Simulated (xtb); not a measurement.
C$_{2}$H$_{10}$Al$_{2}$, singlet, from a rough starting geometry (GFN-xTB shapes and energies of metal compounds can be far from the true ones); GFN2-xTB (xtb).

Here is a job for xtb.
```
$ xtb mol.xyz --gfn 2 --opt vtight --json

# file mol.xyz
14

Al     1.23497221     0.01431277     0.29752664
Al    -1.26737549     0.05694947     0.34525263
C      0.06372706     1.65651845    -0.16436037
H      0.91782608     2.32207876     0.01344653
H     -0.83230128     2.31429196     0.03657739
H     -0.01752894     1.56925456    -1.33465187
H      1.65168424    -0.07313578     1.79271621
H      2.36055767    -0.03619257    -0.65983111
C     -0.02428812    -1.71386086    -0.19674771
H     -0.88882111    -2.36495187    -0.05678317
H      0.82124902    -2.28713252     0.09524859
H      0.04090716    -1.55513266    -1.30807297
H     -1.67696783     0.01694715     1.85472960
H     -2.40594277     0.02653476    -0.77902096
```

Problem. Write the output that xtb gives for this input, abridged.

Solution. 
```
   ID    Z sym.   atoms
    1   13 Al     1, 2
    2    6 C      3, 9
    3    1 H      4-8, 10-14

           -------------------------------------------------
          |                Calculation Setup                |
           -------------------------------------------------

           -------------------------------------------------
          |                 G F N 2 - x T B                 |
           -------------------------------------------------

          ...................................................
          :                      SETUP                      :
          :.................................................:
          :  # basis functions                  38          :
          :  # atomic orbitals                  36          :
          :  # shells                           20          :
          :  # electrons                        24          :
          :  max. iterations                   250          :
          :  Hamiltonian                  GFN2-xTB          :
          :  restarted?                      false          :
          :  GBSA solvation                  false          :
          :  PC potential                    false          :
          :  electronic temp.          300.0000000     K    :
          :  accuracy                    1.0000000          :
          :  -> integral cutoff          0.2500000E+02      :
          :  -> integral neglect         0.1000000E-07      :
          :  -> SCF convergence          0.1000000E-05 Eh   :
          :  -> wf. convergence          0.1000000E-03 e    :
          :  Broyden damping             0.4000000          :
          :  net charge                          0          :
          :  unpaired electrons                  0          :
          ...................................................

 iter      E             dE          RMSdq      gap      omega  full diag
   1    -11.4805620 -0.114806E+02  0.108E+01    4.75       0.0  T
   2    -11.5880808 -0.107519E+00  0.935E+00    5.20       1.0  T
   3    -11.6196527 -0.315718E-01  0.528E+00    5.16       1.0  T
   4    -11.6177060  0.194664E-02  0.331E+00    5.24       1.0  T
   5    -11.6253986 -0.769259E-02  0.126E+00    5.32       1.0  T
   6    -11.6274800 -0.208138E-02  0.414E-01    5.20       1.0  T
   7    -11.6278059 -0.325931E-03  0.241E-01    5.21       1.0  T
   8    -11.6277735  0.324848E-04  0.269E-01    5.23       1.0  T
   9    -11.6278692 -0.957481E-04  0.966E-02    5.22       1.0  T
  10    -11.6278753 -0.605632E-05  0.385E-02    5.22       1.0  T
  11    -11.6278766 -0.130778E-05  0.172E-02    5.21       1.6  T
  12    -11.6278768 -0.255867E-06  0.513E-03    5.21       5.2  T
  13    -11.6278769 -0.504641E-07  0.955E-04    5.21      28.0  T
  14    -11.6278769  0.107187E-09  0.727E-04    5.21      36.8  T

   *** convergence criteria satisfied after 14 iterations ***

         :::::::::::::::::::::::::::::::::::::::::::::::::::::
         ::                     SUMMARY                     ::
         :::::::::::::::::::::::::::::::::::::::::::::::::::::
         :: total energy             -11.490741639282 Eh    ::
         :: gradient norm              0.076199003245 Eh/a0 ::
         :: HOMO-LUMO gap              5.212968444236 eV    ::
         ::.................................................::
         :: SCC energy               -11.627857470197 Eh    ::
         :: -> isotropic ES            0.053416408876 Eh    ::
         :: -> anisotropic ES          0.013095563348 Eh    ::
         :: -> anisotropic XC          0.001045635635 Eh    ::
         :: -> dispersion             -0.008761509811 Eh    ::
         :: repulsion energy           0.137115830915 Eh    ::
         :: add. restraining           0.000000000000 Eh    ::
         :: total charge               0.000000000000 e     ::
         :::::::::::::::::::::::::::::::::::::::::::::::::::::

      -----------------------------------------------------------
     |                   =====================                   |
     |                        A N C O P T                        |
     |                   =====================                   |
     |               Approximate Normal Coordinate               |
     |                Rational Function Optimizer                |
      -----------------------------------------------------------
      -----------------------------------------------------------
     |                   =====================                   |
     |                        A N C O P T                        |
     |                   =====================                   |
     |               Approximate Normal Coordinate               |
     |                Rational Function Optimizer                |
      -----------------------------------------------------------

          ...................................................
          :                      SETUP                      :
          :.................................................:
          :   optimization level         verytight          :
          :   max. optcycles                   280          :
          :   ANC micro-cycles                  20          :
          :   degrees of freedom                36          :
          :.................................................:
          :   RF solver                   davidson          :
          :   write xtbopt.log                true          :
          :   linear?                        false          :
          :   energy convergence         0.1000000E-06 Eh   :
          :   grad. convergence          0.2000000E-03 Eh/α :
          :   maxmium RF displ.          1.0000000          :
          :   Hlow (freq-cutoff)         0.1000000E-01      :
          :   Hmax (freq-cutoff)         5.0000000          :
          :   S6 in model hess.         20.0000000          :
          ...................................................

generating ANC from exact Hessian ...
[...]
 * total energy  :   -11.4994116 Eh     change       -0.3822658E-05 Eh
 * total energy  :   -11.4994137 Eh     change       -0.2117328E-05 Eh
 * total energy  :   -11.4994154 Eh     change       -0.1673260E-05 Eh
 * total energy  :   -11.4994175 Eh     change       -0.2110158E-05 Eh
 * total energy  :   -11.4994197 Eh     change       -0.2236596E-05 Eh
 * total energy  :   -11.4994212 Eh     change       -0.1493427E-05 Eh
 * total energy  :   -11.4994219 Eh     change       -0.6634510E-06 Eh
 * total energy  :   -11.4994224 Eh     change       -0.5427362E-06 Eh
 * total energy  :   -11.4994229 Eh     change       -0.5025868E-06 Eh
 * total energy  :   -11.4994232 Eh     change       -0.2937158E-06 Eh
 * total energy  :   -11.4994234 Eh     change       -0.1668580E-06 Eh
 * total energy  :   -11.4994234 Eh     change       -0.4816535E-07 Eh
   *** GEOMETRY OPTIMIZATION CONVERGED AFTER 19 ITERATIONS ***
         :: total energy             -11.499423433673 Eh    ::
[...]
         :: -> anisotropic XC          0.000420325616 Eh    ::
         :: -> dispersion             -0.008706386992 Eh    ::
         :: repulsion energy           0.132090874647 Eh    ::
         :: add. restraining           0.000000000000 Eh    ::
         :: total charge               0.000000000000 e     ::
         :::::::::::::::::::::::::::::::::::::::::::::::::::::

           -------------------------------------------------
          |                Property Printout                |
           -------------------------------------------------

    * Orbital Energies and Occupations

         #    Occupation            Energy/Eh            Energy/eV
      -------------------------------------------------------------
         1        2.0000           -0.6026596             -16.3992
         2        2.0000           -0.5987161             -16.2919
         3        2.0000           -0.5191387             -14.1265
         4        2.0000           -0.5128662             -13.9558
         5        2.0000           -0.4875042             -13.2657
         6        2.0000           -0.4822173             -13.1218
         7        2.0000           -0.4812507             -13.0955
         8        2.0000           -0.4484008             -12.2016
         9        2.0000           -0.4062129             -11.0536
        10        2.0000           -0.4040679             -10.9952
        11        2.0000           -0.4038619             -10.9896
        12        2.0000           -0.3922277             -10.6731 (HOMO)
        13                         -0.2032778              -5.5315 (LUMO)
        14                         -0.1765832              -4.8051
        15                         -0.1590476              -4.3279
        16                         -0.1562323              -4.2513
        17                         -0.1526112              -4.1528
        18                         -0.1202965              -3.2734
        19                         -0.0817119              -2.2235
        20                         -0.0478232              -1.3013
        21                         -0.0432591              -1.1771
        22                         -0.0374097              -1.0180
        23                          0.0110927               0.3018
       ...                                ...                  ...
        36                          1.6057558              43.6948
      -------------------------------------------------------------
                  HL-Gap            0.1889498 Eh            5.1416 eV
             Fermi-level           -0.2977527 Eh           -8.1023 eV

     #   Z          covCN         q      C6AA      α(0)
     1  13 Al       4.261     0.353    93.712    19.726
     2  13 Al       4.261     0.353    93.712    19.726
     3   6 C        4.333    -0.212    24.584     7.042
     4   1 H        0.930     0.066     2.134     2.284
     5   1 H        0.930     0.066     2.133     2.284
     6   1 H        0.922     0.078     1.996     2.209
     7   1 H        0.881    -0.165     8.530     4.572
     8   1 H        0.880    -0.186     9.845     4.912
     9   6 C        4.333    -0.212    24.585     7.042
    10   1 H        0.930     0.066     2.134     2.284
    11   1 H        0.930     0.066     2.133     2.284
    12   1 H        0.922     0.078     1.995     2.209
    13   1 H        0.881    -0.165     8.529     4.572
    14   1 H        0.880    -0.186     9.845     4.912

 Mol. C6AA /au·bohr⁶  :       2443.376348
 Mol. C8AA /au·bohr⁸  :      96688.751476
 Mol. α(0) /au        :         86.057411

Wiberg/Mayer (AO) data.
largest (>0.10) Wiberg bond orders for each atom

 ---------------------------------------------------------------------------
     #   Z sym  total        # sym  WBO       # sym  WBO       # sym  WBO
 ---------------------------------------------------------------------------
     1  13 Al   3.418 --     8 H    0.870     7 H    0.849     3 C    0.552
                             9 C    0.551     2 Al   0.249
     2  13 Al   3.418 --    14 H    0.870    13 H    0.849     9 C    0.552
                             3 C    0.551     1 Al   0.249
     3   6 C    3.882 --     4 H    0.889     5 H    0.888     6 H    0.882
                             1 Al   0.552     2 Al   0.551
     4   1 H    0.996 --     3 C    0.889
     5   1 H    0.996 --     3 C    0.888
     6   1 H    0.994 --     3 C    0.882
     7   1 H    0.973 --     1 Al   0.849
     8   1 H    0.965 --     1 Al   0.870
     9   6 C    3.882 --    10 H    0.889    11 H    0.889    12 H    0.881
                             2 Al   0.552     1 Al   0.551
    10   1 H    0.996 --     9 C    0.889
    11   1 H    0.996 --     9 C    0.889
    12   1 H    0.994 --     9 C    0.881
    13   1 H    0.973 --     2 Al   0.849
    14   1 H    0.965 --     2 Al   0.870
 ---------------------------------------------------------------------------

Topologies differ in total number of bonds
Writing topology from bond orders to xtbtopo.mol

molecular dipole:
                 x           y           z       tot (Debye)
 q only:        0.003       0.001      -0.383
   full:        0.005       0.002      -0.648       1.648
molecular quadrupole (traceless):
                xx          xy          yy          xz          yz          zz
 q only:       -5.550       0.155       7.039      -0.030       0.027      -1.489
  q+dip:       -7.140       0.197       8.957      -0.039       0.038      -1.817
   full:       -8.550       0.281      14.118      -0.020       0.059      -5.568

optimized geometry written to: xtbopt.xyz

           -------------------------------------------------
          | TOTAL ENERGY              -11.499423433673 Eh   |
          | GRADIENT NORM               0.000042042857 Eh/α |
          | HOMO-LUMO GAP               5.141586211616 eV   |
           -------------------------------------------------

normal termination of xtb
```
